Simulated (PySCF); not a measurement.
Compound: C7H10O2.
SMILES with atom numbers: `[CH3:1][CH2:2][O:3][C:4]1=[CH:5][O:6][CH:7]=[CH:8][CH2:9]1`

NICS is the negative of the GIAO shielding at a point without a nucleus: at the ring centre (0) and 1 Å above and below it (1); zz is the component along the ring normal. Level: GIAO PBE0/pcSseg-1 (PySCF, non-relativistic, gas phase) on the GFN2-xTB geometry, one conformer.

Ring bond lengths (Å), with Mayer bond orders in brackets: C4–C5 1.330 (1.72), C5–O6 1.379 (0.94), O6–C7 1.356 (1.02), C7–C8 1.325 (1.83), C8–C9 1.500 (1.02), C9–C4 1.508 (1.03).

Question: What do the NICS probes read (ppm)?

Answer: 
```tsv
ring	type	NICS(0)	NICS(1), two faces	NICS(1)zz, two faces	rms pucker (Å)	centre to ring atoms, mean (Å)
C4–C5–O6–C7–C8–C9	6-membered ring with O; formal bonds 2 double, 4 single	0.8	-0.3 / -0.3	4.9 / 4.9	0.00	1.40
```

Question: What can be read from them?

Answer: 
- C4–C5–O6–C7–C8–C9: mean NICS(1)zz 4.9 ppm, deshielded. C9 has four or more neighbours, so the value isn't read as a sign of a π ring current.

Question: What is the mean of the two in-plane components of NICS at the first NICS(1) probe listed for ring C4–C5–O6–C7–C8–C9, 1 Å off the ring?

Answer: The isotropic value is a third of the trace: (3 × -0.3 − (4.9))/2 = -2.9 ppm.

Question: What are the shieldings of the ring atoms and their hydrogens in the same run (means over atoms taken as equivalent)?

Answer: 
```csv
atoms,environment,σ isotropic (ppm)
C4,vinylic carbon bearing oxygen,39.7
C5,vinylic carbon bearing oxygen,62.3
O6,cyclic ether oxygen,194.8
C7,vinylic carbon bearing oxygen,39.7
C8,alkene CH carbon,83.3
C9,allylic carbon,157.7
H on C5,vinylic hydrogen,25.67
H on C7,vinylic hydrogen,25.30
H on C8,vinylic hydrogen,26.90
H on C9 (×2),methylene hydrogen,28.62
```

Conformer computed: `[CH3:1][CH2:2][O:3][C:4]1=[CH:5][O:6][CH:7]=[CH:8][CH2:9]1`: C1–C2–O3–C4 180°, C2–O3–C4–C5 0°.

Time and hardware: the PBE0/pcSseg-1 NMR shielding run behind this (19 atoms in its input) took 39 s (wall time) on one thread of Arm Neoverse V2, with a peak memory of 0.9 GiB. The host was shared, so the time is rough.
